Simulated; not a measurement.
`C[SiH](N)[AlH][Cl]` + H₂ → `C[SiH2]N` + `[AlH2][Cl]`  (hydrogenolysis of the Si–Al bond)

Program: an electronic-structure code. Geometries: PBE0-D4/def2-TZVP. ΔE: electronic, gas phase. CCSD(T)/CBS adds triple-zeta CCSD(T) − MP2 to the extrapolated MP2 energy (def2 sets, frozen cores). This one scheme is used for every species. Functionals use def2-TZVPP. B3LYP here is the variant with VWN-RPA as its local correlation; programs differ in this. One conformer a species, not always the lowest.

| level | ΔE (kJ/mol) | difference from CCSD(T)/CBS |
| --- | --- | --- |
| B3LYP-D4 | -22.2 | 1.0 |
| ωB97X-V | -25.8 | -2.6 |
| B2PLYP | -31.3 | -8.1 |
| PBE | -13.2 | 10.0 |
| r2SCAN | -20.4 | 2.8 |
| PBE0 | -20.2 | 3.0 |
| HF/def2-TZVPP | -56.2 | -33.0 |
| SCS-MP2/def2-TZVPP | -32.1 | -8.9 |
| HF/def2-QZVPP | -57.3 | -34.1 |
| SCS-MP2/def2-QZVPP | -31.5 | -8.3 |
| CCSD(T)/CBS | -23.2 | 0 |

Largest T1 diagnostic among the species: 0.010.

The D4 term adds +11.3 kJ/mol with B3LYP and +6.6 kJ/mol with PBE0; it sums over pairs of atoms, weighted by their polarisabilities, and B3LYP, whose exchange is more repulsive, gets the larger term. In def2-TZVPP, CCSD(T) changes the Hartree–Fock value by +31.3 kJ/mol (the triples alone add +5.8 kJ/mol) and MP2 changes it by +30.6 kJ/mol.

CCSD(T)/CBS has its own doubt, a few kJ/mol and more with outer-core shells, so smaller differences from it don't rank the levels.

Wall times of runs on species here (2 to 12 atoms): PBE0-D4/def2-TZVPP single point (4 runs), 0.05 to 4.2 s each; B3LYP-D4/def2-TZVPP single point (4 runs), 0.1 to 6.5 s each; PBE0-D4/def2-TZVP relaxation (4 runs), 0.15 to 66 s each; CCSD(T)/def2-TZVPP single point (4 runs), 0.1 s to 3.2 min each. They ran on 2 to 4 threads of Arm Neoverse V1 (where recorded). Some hosts were shared, so the times are rough. The program was a development build.
